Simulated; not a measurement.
Mg, 12 electrons, occupied as [He] 2s2 2p5 3s2 3d1 (not the ground configuration).

Method: Dirac Kohn-Sham, LDA (Slater exchange, Perdew-Wang correlation), spin-unpolarised, spherical densities, finite nucleus; open shells are shared between the two j in proportion to 2j + 1; Fermi nuclear charge, rms radius 3.057 fm; computed with a radial shooting solver on a logarithmic mesh with Libxc functionals.

Energy parts (hartree):
| part | energy |
|---|---|
| total | -197.37054 |
| kinetic | 197.45522 |
| electron-nucleus | -467.62726 |
| Hartree | 87.51590 |
| exchange-correlation | -14.71440 |

Orbitals (lengths in bohr, moments of r in powers of bohr):
orbital	occ.	eigenvalue (hartree)	<1/r>	<r>	<r^2>
1s1/2	2	-47.06638	11.59	0.1311	0.02315
2s1/2	2	-3.65174	2.161	0.6783	0.5511
2p1/2	1.66667	-2.47827	2.052	0.6481	0.5324
2p3/2	3.33333	-2.46654	2.044	0.6500	0.5355
3s1/2	2	-0.37920	0.5395	2.520	7.359
3p1/2	0	-0.19499	0.4307	3.125	11.56
3p3/2	0	-0.19432	0.4296	3.131	11.61
4s1/2	0	-0.05777	0.1653	7.896	70.81
3d3/2	0.4	-0.02496	0.1635	7.987	78.31
3d5/2	0.6	-0.02496	0.1635	7.988	78.33

The highest occupied level is 3d5/2 at -0.679 eV. The configuration is held as typed, so some empty levels lie below it. Summed over all electrons, <r^2> = 96.86 bohr^2, which gives a Langevin (diamagnetic) susceptibility term of -76.7 x 10^-6 cm^3/mol. The density falls to 0.001 e/bohr^3 at r = 4.32 bohr. The electron density at the nucleus is 1156 e/bohr^3.

Run on one thread of a shared host, so times are rough (Arm Neoverse N1): 0.12 s of CPU time, 0.12 s wall, 14 iterations on 2381 mesh points.
